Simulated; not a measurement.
Ga, doublet.

Here is a job for the program.
Input:
```yaml
crystal:
  periodic: [false, false, false]
  atoms:
    - {symbol: Ga, position_ang: [0.00000000, 0.00000000, 0.00000000]}
basis:
  gaussian:
    orbitals: def2-SVPD
hamiltonian:
  xc: {name: wB97X-V}
magnetization: {spin_polarized: true, initial_magnetization: 1}
```

Task: What does this run give for the number of basis functions, total energy, <S^2>?

Result: 
```json
{
  "number_of_basis_functions": "38",
  "total_energy": "-1924.3760 Eh",
  "<S^2>": "0.754"
}
```
